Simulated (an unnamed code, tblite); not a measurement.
Removing and adding an electron: cis-[Fe(NCS)2(en)2]+ (C₆H₁₆FeN₆S₂⁺). The state is a sextet with charge 1. Geometry: r2SCAN-D4/def2-SVP. The unnamed code, gas phase; energy differences of separate SCF runs; the oxidised species was run as a quintet alone; the reduced species was run as a quintet alone.

```xyz
31

Fe   -0.251   -0.559    0.011
N    -0.557   -1.729   -1.478
C    -0.722   -2.516   -2.375
S    -0.940   -3.540   -3.564
N    -0.901   -1.517    1.541
C    -1.367   -2.138    2.461
S    -1.971   -2.950    3.681
N     0.307    0.997   -1.579
C    -0.963    1.443   -2.191
C    -1.961    1.765   -1.092
N    -2.127    0.576   -0.239
H     0.857    1.811   -1.291
H     0.869    0.509   -2.281
H    -0.829    2.314   -2.856
H    -1.343    0.613   -2.807
H    -1.581    2.588   -0.462
H    -2.913    2.109   -1.530
H    -2.721   -0.119   -0.703
H    -2.600    0.800    0.639
N     1.847   -1.199    0.251
C     2.637   -0.258    1.064
C     1.749    0.309    2.158
N     0.563    0.942    1.543
H     1.729   -2.089    0.746
H     2.316   -1.432   -0.626
H     3.534   -0.727    1.504
H     2.991    0.552    0.403
H     1.390   -0.507    2.805
H     2.320    1.007    2.793
H     0.802    1.884    1.222
H    -0.165    1.061    2.251
```

The xTB rows come from tblite. Single mean-field runs in def2-TZVP are fitted with def2-universal-jkfit. The order of the spin states hangs on the level: the doublet lies 0.27 eV below the sextet at PBE-D4/def2-TZVP, but 0.32 eV above it at r2SCAN-D4/def2-TZVP.

```
              level  −HOMO (eV)  vertical IE (eV)  −LUMO (eV)  vertical EA (eV)  HOMO–LUMO gap (eV)  IE − EA (eV)
           GFN1-xTB           –             15.40           –             11.84                   –          3.56
           GFN2-xTB           –             13.36           –             10.76                   –          2.61
r2SCAN-D4/def2-TZVP        8.96                 –        7.37              5.22                1.59             –
```

(1) Estimate the rows for PBE-D4/def2-TZVP, B97M-V/def2-TZVP, PBE0-D4/def2-TZVP.

Results:

(1) 
| level | −HOMO (eV) | vertical IE (eV) | −LUMO (eV) | vertical EA (eV) | HOMO–LUMO gap (eV) | IE − EA (eV) |
| --- | --- | --- | --- | --- | --- | --- |
| PBE-D4/def2-TZVP | 8.57 | – | 7.48 | 5.19 | 1.09 | – |
| B97M-V/def2-TZVP | 8.97 | – | 7.42 | 5.37 | 1.55 | – |
| PBE0-D4/def2-TZVP | 9.75 | – | 6.62 | 5.74 | 3.12 | – |

Run but left out: PBE-D4/def2-TZVP, revPBE-D4/def2-TZVP (charge +2 quintet: an occupied level 0.07 to 0.08 eV above an empty one); r2SCAN-D4/def2-TZVP, B97M-V/def2-TZVP, PBE0-D4/def2-TZVP, BHLYP-D4/def2-TZVP (charge +2 quintet: ⟨S²⟩ 6.97 to 7.07, where a pure state has 6.00). At PBE0-D4/def2-TZVP the highest occupied level of the sextet has β spin (-9.43 eV), and emptying it gives a septet, which wasn't run; the ionisation energy to the quintet shown is then probably not the lowest one.  HOMO and LUMO are the levels of the spin that leaves or enters (xTB has no such levels and no spin-polarisation term). Other spin states of the ions may lie lower, which would lower the ionisation energy or raise the affinity. Raw xTB energy differences between charge states are shifted by several eV; the methods need an empirical correction for them.

Wall times with 31 atoms in the input: PBE-D4/def2-TZVP single point in the unnamed code (2 runs), 6 to 18 s each on one NVIDIA H100 GPU, with 2 threads; r2SCAN-D4/def2-TZVP single point in the unnamed code (2 runs), 10 to 20 s each on one NVIDIA H100 GPU, with 2 threads; PBE0-D4/def2-TZVP single point in the unnamed code (2 runs), 17 to 20 s each on one NVIDIA H100 GPU, with 2 threads; B97M-V/def2-TZVP single point in the unnamed code (2 runs), 14 to 25 s each on one NVIDIA H100 GPU, with 2 threads. They ran on 2 threads of AMD EPYC 7R13, plus one NVIDIA H100 GPU. Each time covers all that its run computed. The hosts and some GPUs were shared, and the unnamed code was a development build.
